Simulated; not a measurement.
S3+, configuration [Ne] 3s2 3p1. Calculated with a radial shooting solver on a logarithmic mesh with Libxc functionals: scalar-relativistic Kohn-Sham, BLYP, spin-polarised, spherical densities, finite nucleus; open shells are filled with parallel spins first; Fermi nuclear charge, rms radius 3.2611 fm.

Unscreened Slater integrals over Kohn-Sham orbitals (cm^-1). They are taken over the spin-up orbitals.

integral    value
F0(3p,3p)  119280
F2(3p,3p)   61033
F0(3p,3s)  124350
G1(3p,3s)   83292
F0(3p,2p)  161200
F2(3p,2p)   29771
G0(3p,2p)   12356
G2(3p,2p)   12364
F0(3p,2s)  159110
G1(3p,2s)  9529.4
F0(3s,3s)  130200
F0(3s,2p)  172170
G1(3s,2p)   13881
F0(3s,2s)  170520
G0(3s,2s)   11075
F0(2p,2p)  456900
F2(2p,2p)  211300
F0(2p,2s)  432210
G1(2p,2s)  255940
F0(2s,2s)  415930

Derived for the open shells (J is the average intra-shell exchange parameter used in DFT+U). 3p: J = F2/5 = 12210 cm^-1.

The run behind this needed 0.16 s (wall time) on one thread (processor not recorded).
